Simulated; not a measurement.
Values are calculated unless marked as measured or tabulated.
Th, 90 electrons, occupied as [Rn] 6d2 7s2. Code: a radial shooting solver on a logarithmic mesh with Libxc functionals. Model: scalar-relativistic Kohn-Sham, PBE, spin-polarised, spherical densities, finite nucleus; open shells are filled with parallel spins first (spin-orbit coupling, left out, can overturn this in heavy ions); Fermi nuclear charge, rms radius 5.7848 fm.

Unscreened Slater integrals over Kohn-Sham orbitals (cm^-1). They are taken over the spin-up orbitals. Empty in this configuration: 7p.

integral    value
F0(6d,6d)   64122
F2(6d,6d)   33228
F4(6d,6d)   21868
F0(6d,7s)   54523
G2(6d,7s)   21006
F0(6d,6p)   76843
F2(6d,6p)   34619
G1(6d,6p)   36036
G3(6d,6p)   22558
F0(6d,6s)   79774
G2(6d,6s)   17041
F0(6d,7p)   41274
F2(6d,7p)   15411
G1(6d,7p)   10347
G3(6d,7p)  7395.1
F0(7s,7s)   49342
F0(7s,6p)   60536
G1(7s,6p)  5843.4
F0(7s,6s)   61901
G0(7s,6s)  2503.5
F0(7s,7p)   39303
G1(7s,7p)   20908
F0(6p,6p)  104820
F2(6p,6p)   57315
F0(6p,6s)  114270
G1(6p,6s)   71565
F0(6p,7p)   43615
F2(6p,7p)  9298.0
G0(6p,7p)  1499.3
G2(6p,7p)  2066.0
F0(6s,6s)  128150
F0(6s,7p)   44221
G1(6s,7p)  2666.3
F0(7p,7p)   34090
F2(7p,7p)   18282

Derived for the open shells (J is the average intra-shell exchange parameter used in DFT+U). 6d: Racah B = F2/49 - 5 F4/441 = 430.2 cm^-1, C = 35 F4/441 = 1736 cm^-1, C/B = 4.03, F4/F2 = 0.658, J = (F2 + F4)/14 = 3935 cm^-1.

The run behind this took 0.44 s of wall time on one thread (processor not recorded).
